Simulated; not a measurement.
Mulliken charges of C$_{2}$H$_{3}$BrFSbSe (`F[CH]([SbH2])C(=[Se])Br`) from r2SCAN/def2-TZVPP (PBE0-D4/def2-TZVP geometry).

| atom | x (Å) | y (Å) | z (Å) | charge (e) |
| --- | --- | --- | --- | --- |
| F1 | 1.191 | -0.386 | -1.107 | -0.182 |
| C2 | 0.009 | 0.099 | -0.638 | 0.028 |
| Sb3 | -0.909 | -1.400 | 0.758 | 0.359 |
| C4 | 0.157 | 1.370 | 0.078 | -0.080 |
| Se5 | 1.645 | 2.087 | 0.644 | -0.048 |
| Br6 | -1.560 | 2.163 | 0.360 | -0.042 |
| H7 | -0.703 | 0.183 | -1.465 | 0.126 |
| H8 | 0.549 | -1.460 | 1.643 | -0.074 |
| H9 | -0.380 | -2.657 | -0.273 | -0.087 |

By hand: the dipole of these point charges (1 e Å = 4.8032 D).

Σ q r = (-0.665, -0.368, 0.121) e Å, of length 0.770 e Å = 3.70 D.

How does the dipole of the full density compare? (Best estimate.)

The program gave: (-0.406, -0.321, -0.025) e Å, 2.49 D; the point charges give 1.49 times that, at 15° from its direction.

Point charges leave out the atoms' own dipoles, such as those of lone pairs, and Mulliken's split depends on the basis, so the two needn't agree.

Wall-clock times of runs on this molecule (9 atoms): PBE0-D4/def2-TZVPP single point, 9.5 s; PBE0-D4/def2-TZVP relaxation, 5.9 min; PBE0-D4/def2-TZVP vibrational analysis, 7.5 min. They ran on 4 threads (processor not recorded). The program was a development build.
